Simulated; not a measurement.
Results of a calculation; reference values are marked as such.
All-electron atom: the radium ion Ra+ in [Rn] 7s1.

Code: a radial shooting solver on a logarithmic mesh with Libxc functionals. Model: Dirac Kohn-Sham, PBE, spin-unpolarised, spherical densities, finite nucleus; Fermi nuclear charge, rms radius 5.7211 fm.

Energy parts (Ry):
part                        energy
total                  -50077.0443
kinetic                 59919.1408
electron-nucleus      -127977.7558
Hartree                 18864.3422
exchange-correlation     -882.7715

Orbitals (lengths in bohr, moments of r in powers of bohr):
[
 {"orbital": "1s1/2", "occ.": "2", "eigenvalue (Ry)": "-7636.932", "<r^2>": "0.0002965", "<r^4>": "2.478e-07", "small-component weight": "1.15e-01"},
 {"orbital": "2s1/2", "occ.": "2", "eigenvalue (Ry)": "-1402.510", "<r^2>": "0.004399", "<r^4>": "0.00003437", "small-component weight": "2.68e-02"},
 {"orbital": "2p1/2", "occ.": "2", "eigenvalue (Ry)": "-1351.439", "<r^2>": "0.003056", "<r^4>": "0.00001988", "small-component weight": "2.70e-02"},
 {"orbital": "2p3/2", "occ.": "4", "eigenvalue (Ry)": "-1125.434", "<r^2>": "0.004227", "<r^4>": "0.00003509", "small-component weight": "2.32e-02"},
 {"orbital": "3s1/2", "occ.": "2", "eigenvalue (Ry)": "-348.1466", "<r^2>": "0.02844", "<r^4>": "0.001227", "small-component weight": "9.14e-03"},
 {"orbital": "3p1/2", "occ.": "2", "eigenvalue (Ry)": "-324.7330", "<r^2>": "0.02565", "<r^4>": "0.001048", "small-component weight": "9.10e-03"},
 {"orbital": "3p3/2", "occ.": "4", "eigenvalue (Ry)": "-273.2898", "<r^2>": "0.03185", "<r^4>": "0.001588", "small-component weight": "8.00e-03"},
 {"orbital": "3d3/2", "occ.": "4", "eigenvalue (Ry)": "-235.2259", "<r^2>": "0.02405", "<r^4>": "0.001019", "small-component weight": "7.89e-03"},
 {"orbital": "3d5/2", "occ.": "6", "eigenvalue (Ry)": "-224.5564", "<r^2>": "0.02571", "<r^4>": "0.001150", "small-component weight": "7.60e-03"},
 {"orbital": "4s1/2", "occ.": "2", "eigenvalue (Ry)": "-85.70206", "<r^2>": "0.1335", "<r^4>": "0.02563", "small-component weight": "3.25e-03"},
 {"orbital": "4p1/2", "occ.": "2", "eigenvalue (Ry)": "-75.25902", "<r^2>": "0.1340", "<r^4>": "0.02641", "small-component weight": "3.15e-03"},
 {"orbital": "4p3/2", "occ.": "4", "eigenvalue (Ry)": "-62.16368", "<r^2>": "0.1628", "<r^4>": "0.03882", "small-component weight": "2.73e-03"},
 {"orbital": "4d3/2", "occ.": "4", "eigenvalue (Ry)": "-45.25557", "<r^2>": "0.1647", "<r^4>": "0.04217", "small-component weight": "2.52e-03"},
 {"orbital": "4d5/2", "occ.": "6", "eigenvalue (Ry)": "-42.82255", "<r^2>": "0.1741", "<r^4>": "0.04705", "small-component weight": "2.42e-03"},
 {"orbital": "4f5/2", "occ.": "6", "eigenvalue (Ry)": "-20.69283", "<r^2>": "0.1749", "<r^4>": "0.05618", "small-component weight": "2.07e-03"},
 {"orbital": "4f7/2", "occ.": "8", "eigenvalue (Ry)": "-20.08792", "<r^2>": "0.1799", "<r^4>": "0.05936", "small-component weight": "2.03e-03"},
 {"orbital": "5s1/2", "occ.": "2", "eigenvalue (Ry)": "-18.13507", "<r^2>": "0.6003", "<r^4>": "0.5089", "small-component weight": "9.82e-04"},
 {"orbital": "5p1/2", "occ.": "2", "eigenvalue (Ry)": "-14.24668", "<r^2>": "0.6631", "<r^4>": "0.6335", "small-component weight": "8.92e-04"},
 {"orbital": "5p3/2", "occ.": "4", "eigenvalue (Ry)": "-11.37549", "<r^2>": "0.8104", "<r^4>": "0.9485", "small-component weight": "7.52e-04"},
 {"orbital": "5d3/2", "occ.": "4", "eigenvalue (Ry)": "-5.71870", "<r^2>": "1.092", "<r^4>": "1.846", "small-component weight": "5.66e-04"},
 {"orbital": "5d5/2", "occ.": "6", "eigenvalue (Ry)": "-5.31093", "<r^2>": "1.163", "<r^4>": "2.098", "small-component weight": "5.36e-04"},
 {"orbital": "6s1/2", "occ.": "2", "eigenvalue (Ry)": "-2.96628", "<r^2>": "3.146", "<r^4>": "14.36", "small-component weight": "2.17e-04"},
 {"orbital": "6p1/2", "occ.": "2", "eigenvalue (Ry)": "-1.93717", "<r^2>": "4.107", "<r^4>": "25.38", "small-component weight": "1.66e-04"},
 {"orbital": "6p3/2", "occ.": "4", "eigenvalue (Ry)": "-1.52039", "<r^2>": "5.254", "<r^4>": "41.89", "small-component weight": "1.30e-04"},
 {"orbital": "7s1/2", "occ.": "1", "eigenvalue (Ry)": "-0.56533", "<r^2>": "20.77", "<r^4>": "631.8", "small-component weight": "3.35e-05"}
]

The highest occupied level is 7s1/2 at -7.692 eV. Summed over all electrons, <r^2> = 79.31 bohr^2, which gives a Langevin (diamagnetic) susceptibility term of -62.8 x 10^-6 cm^3/mol.

Time and hardware: the calculation behind this needed 0.19 s of wall time on one thread (processor not recorded).
